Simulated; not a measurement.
`F[CH]([SiH3])[ZnH]` + NH₃ → `[NH2][ZnH]` + `FC[SiH3]` at 500 K and 1 bar (ligand exchange at a Zn–C bond).

Computed with an electronic-structure code on PBE0-D4/def2-TZVP structures; ΔE is electronic, products minus reactants. CCSD(T)/CBS is the MP2 limit (def2-TZVPP, def2-QZVPP) plus CCSD(T) − MP2 in def2-TZVPP, frozen cores. This one scheme is used for every species. Scalar relativity is left out up to krypton.

```json
{"species": "`F[CH]([SiH3])[ZnH]`", "CCSD(T)/CBS energy (Eh)": "-2208.26193", "H − E (kJ/mol)": "174.3", "S (J/(mol·K))": "403.9"}
{"species": "NH₃", "CCSD(T)/CBS energy (Eh)": "-56.50880", "H − E (kJ/mol)": "108.2", "S (J/(mol·K))": "211.8"}
{"species": "`[NH2][ZnH]`", "CCSD(T)/CBS energy (Eh)": "-1834.88092", "H − E (kJ/mol)": "106.3", "S (J/(mol·K))": "294.3"}
{"species": "`FC[SiH3]`", "CCSD(T)/CBS energy (Eh)": "-429.90570", "H − E (kJ/mol)": "175.1", "S (J/(mol·K))": "332.8"}
```

H − E and S are ideal-gas, rigid-rotor, harmonic terms from PBE0-D4/def2-TZVP, for one conformer and one mirror image of each species. 1 Eh = 2625.50 kJ/mol, R = 8.31446 J/(mol·K).

Task: By hand: ΔE, ΔH, ΔS and ΔG.

Result: ΔE = (-1834.88092) + (-429.90570) − (-2208.26193) − (-56.50880) = -0.01589 Eh = -41.7 kJ/mol. Δ(H − E) = 106.3 + 175.1 − 174.3 − 108.2 = -1.1, so ΔH = -42.8 kJ/mol. ΔS = 294.3 + 332.8 − 403.9 − 211.8 = 11.4 J/(mol·K). ΔG = -42.8 − 500 × (11.4)/1000 = -48.5 kJ/mol.

Task: By hand: the equilibrium constant, and the temperature at which ΔG would vanish if ΔH and ΔS stayed fixed.

Result: log₁₀ K = −ΔG/(RT ln 10) = 5.1. ΔH and −TΔS have one sign here, so there is no such temperature.

The number of gas molecules stays the same, so ΔS is small and ΔH decides. A doubt of 5 kJ/mol in ΔE shifts log₁₀ K by 0.5 here. Other conformers and mirror images would add mixing entropy, several J/(mol·K) or more a flexible species. These are equilibria of isolated gas molecules and say nothing of rates. Largest T1 diagnostic: 0.016 (customary marks: 0.02 for closed shells, 0.045 for open ones).

ΔS is within the doubt of such terms, so its sign, and with it that verdict, could turn.

Wall-clock times of runs on species here (4 to 9 atoms): PBE0-D4/def2-TZVPP single point (4 runs), 0.46 to 2.4 s each on 2 to 4 threads; CCSD(T)/def2-QZVPP single point, 10 s on 2 threads; MP2/def2-QZVPP single point, 10 s on 2 threads; PBE0-D4/def2-TZVP relaxation (4 runs), 2.4 to 18 s each on 2 to 4 threads; CCSD(T)/def2-TZVPP single point (2 runs), 1.6 to 23 s each on 2 threads; PBE0-D4/def2-TZVP vibrational analysis (4 runs), 7.5 s to 2.2 min each on 2 to 4 threads. They ran on AMD EPYC 7R13 or Arm Neoverse V2 (where recorded). Some hosts were shared, and the program was a development build.
